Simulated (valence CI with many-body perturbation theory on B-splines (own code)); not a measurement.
## Cm⁸²⁺: calculated level list

Method: valence CI with perturbative core correlation (CI+MBPT): four valence electrons over a frozen Dirac-Fock core [Ne], a basis of 11 s, 11 p, 10 d, 8 f, 5 g, 2 h functions for each j, with the one-electron correlation potential Σ1, the two-electron term Σ2, the three-electron term Σ3, Breit, model QED; selected CI, second order for the rest, scaled by the run's own slope (own B-spline code, finite nucleus).

No measured spectrum was set against this ion. As an estimate, large intervals hold to a few tenths of a per cent, small ones and those within an open d or f shell to about a per cent. Among the levels kept, up to 600 cm⁻¹ of a level comes from second order outside the variational space, and about a tenth of that is noise between levels of different J, which matters for small intervals.

Levels 91 to 135 of 165, with energies above the lowest level, (3s^2 3p1/2^2) J=0. "Leading %" is the weight of the configuration and term that name the level; weights of strongly mixed levels are sums over their largest components and can fall short. In the jj column 3d3/2^4 stands for four electrons in 3d with j = 3/2. Lifetimes count E1, E2, E3, M1 and M2 decay at the calculated energies, and are blank where another channel may lead or the interval is too uncertain; long ones can be off by a factor of two.

```
No.  Configuration  Term  J  E (Ry)  Leading %  Lifetime    Second component                   Leading jj
 91      3s 3p 3d2   3D°  1  277.32         51    372 fs  12 % 3s 3p 3d2 3P°  3s 3p1/2 3d3/2 3d5/2 (97 %)
 92      3s 3p 3d2   3P°  0  277.64         49    405 fs  26 % 3s 3p 3d2 5D°  3s 3p1/2 3d3/2 3d5/2 (98 %)
 93        3s2 3d2    3F  4  278.18         75    419 fs     23 % 3s2 3d2 1G          3s^2 3d5/2^2 (98 %)
 94        3p2 3d2    3P  0  278.46         59   2.72 ps     24 % 3p2 3d2 5D       3p1/2^2 3d3/2^2 (99 %)
 95      3s 3p 3d2   5D°  3  278.68         20   30.0 fs   9 % 3s 3p 3d2 5F°  3s 3p1/2 3d3/2 3d5/2 (83 %)
 96      3s 3p 3d2   3P°  2  278.78         22   36.3 fs  17 % 3s 3p 3d2 5D°  3s 3p1/2 3d3/2 3d5/2 (99 %)
 97        3s2 3d2    1D  2  279.24         47    376 fs     45 % 3s2 3d2 3P          3s^2 3d5/2^2 (98 %)
 98      3s 3p 3d2   3F°  4  279.36         43   25.0 fs  16 % 3s 3p 3d2 5D°  3s 3p1/2 3d3/2 3d5/2 (86 %)
 99      3s 3p 3d2   3D°  2  280.46         21   22.6 fs  13 % 3s 3p 3d2 3F°  3s 3p1/2 3d3/2 3d5/2 (86 %)
100      3s 3p 3d2   3G°  3  280.52         26   26.9 fs  17 % 3s 3p 3d2 1F°  3s 3p1/2 3d3/2 3d5/2 (87 %)
101      3s 3p 3d2   1P°  1  281.65         13   20.2 fs  11 % 3s 3p 3d2 3D°  3s 3p1/2 3d3/2 3d5/2 (75 %)
102        3s2 3d2    1S  0  281.97         63    328 fs     35 % 3s2 3d2 3P          3s^2 3d5/2^2 (98 %)
103      3s 3p 3d2   5D°  4  294.75         34    402 fs  19 % 3s 3p 3d2 5F°      3s 3p1/2 3d5/2^2 (99 %)
104      3s 3p 3d2   3D°  2  296.25         25    395 fs  18 % 3s 3p 3d2 3P°      3s 3p1/2 3d5/2^2 (99 %)
105      3s 3p 3d2   3G°  5  296.46         39    509 fs  22 % 3s 3p 3d2 5G°      3s 3p1/2 3d5/2^2 (99 %)
106        3p2 3d2    3F  3  296.75         34    819 fs     20 % 3p2 3d2 5G   3p1/2^2 3d3/2 3d5/2 (99 %)
107      3s 3p 3d2   3D°  3  297.88         30    425 fs  22 % 3s 3p 3d2 3F°     3s 3p1/2 3d5/2^2 (100 %)
108        3p2 3d2    3P  2  297.90         23    772 fs      9 % 3p2 3d2 5P   3p1/2^2 3d3/2 3d5/2 (99 %)
109      3s 3p 3d2   3G°  4  298.13         29    426 fs  18 % 3s 3p 3d2 1G°      3s 3p1/2 3d5/2^2 (99 %)
110        3p2 3d2    1G  4  298.27         27    758 fs     21 % 3p2 3d2 3H   3p1/2^2 3d3/2 3d5/2 (99 %)
111      3s 3p 3d2   3D°  3  298.37         36    281 fs  16 % 3s 3p 3d2 3F°      3s 3p1/2 3d5/2^2 (97 %)
112        3p2 3d2    3P  1  298.53         38    731 fs     30 % 3p2 3d2 5D   3p1/2^2 3d3/2 3d5/2 (99 %)
113      3s 3p 3d2   3F°  2  298.87         26    318 fs  24 % 3s 3p 3d2 1D°      3s 3p1/2 3d5/2^2 (98 %)
114      3s 3p 3d2   3P°  1  298.98         30    302 fs  22 % 3s 3p 3d2 3D°      3s 3p1/2 3d5/2^2 (98 %)
115      3s 3p 3d2   3P°  0  299.22         76    359 fs  19 % 3s 3p 3d2 5D°      3s 3p1/2 3d5/2^2 (99 %)
116      3s 3p 3d2   3P°  1  301.06         48    301 fs  19 % 3s 3p 3d2 1P°      3s 3p1/2 3d5/2^2 (98 %)
117         3s 3p3   3P°  2  305.75         50   40.7 fs     20 % 3s 3p3 5S°            3s 3p3/2^3 (99 %)
118         3s 3p3   1P°  1  309.41         35   17.1 fs     26 % 3s 3p3 3D°            3s 3p3/2^3 (99 %)
119        3p2 3d2    3F  4  318.61         33    478 fs     13 % 3p2 3d2 5D       3p1/2^2 3d5/2^2 (99 %)
120        3p2 3d2    3P  2  319.69         23    421 fs     16 % 3p2 3d2 3F       3p1/2^2 3d5/2^2 (99 %)
121        3p2 3d2    3P  0  322.39         62    357 fs     20 % 3p2 3d2 1S       3p1/2^2 3d5/2^2 (99 %)
122            3p4    1D  2  325.77         23   38.9 fs   14 % 3s 3p2 3d 5P      3s 3p3/2^2 3d3/2 (64 %)
123            3p4    3P  1  326.65         43   34.7 fs   24 % 3s 3p2 3d 5P      3s 3p3/2^2 3d3/2 (56 %)
124      3s 3p2 3d    3F  3  327.63         25   37.4 fs   24 % 3s 3p2 3d 5D      3s 3p3/2^2 3d3/2 (99 %)
125            3p4    3P  1  327.77         38   18.0 fs   18 % 3s 3p2 3d 5P      3s 3p3/2^2 3d3/2 (62 %)
126      3s 3p2 3d    3F  4  328.16         43   38.0 fs   22 % 3s 3p2 3d 5F      3s 3p3/2^2 3d3/2 (99 %)
127            3p4    1D  2  328.28         25   23.2 fs   16 % 3s 3p2 3d 5D      3s 3p3/2^2 3d3/2 (61 %)
128      3s 3p2 3d    3D  1  330.98         60   21.8 fs   14 % 3s 3p2 3d 5F      3s 3p3/2^2 3d3/2 (95 %)
129      3s 3p2 3d    3D  2  332.29         48   21.0 fs   25 % 3s 3p2 3d 1D      3s 3p3/2^2 3d3/2 (97 %)
130      3s 3p2 3d    3F  3  332.34         32   15.1 fs   30 % 3s 3p2 3d 1F      3s 3p3/2^2 3d3/2 (99 %)
131      3s 3p2 3d    3P  0  332.43         80   14.5 fs   11 % 3s 3p2 3d 5D      3s 3p3/2^2 3d3/2 (98 %)
132      3s 3p2 3d    3D  1  333.45         47   12.4 fs   18 % 3s 3p2 3d 3P      3s 3p3/2^2 3d3/2 (85 %)
133      3s 3p2 3d    3F  2  333.97         25   10.7 fs   20 % 3s 3p2 3d 3D      3s 3p3/2^2 3d3/2 (75 %)
134      3s 3p2 3d    5F  5  344.90         64    137 fs   36 % 3s 3p2 3d 3G     3s 3p3/2^2 3d5/2 (100 %)
135      3s 3p2 3d    3F  4  345.26         50    111 fs   36 % 3s 3p2 3d 5D     3s 3p3/2^2 3d5/2 (100 %)
```

The calculation behind this took 87 s of wall time on one thread of Intel Xeon Platinum 8559C (Emerald Rapids). The host was shared with other jobs.
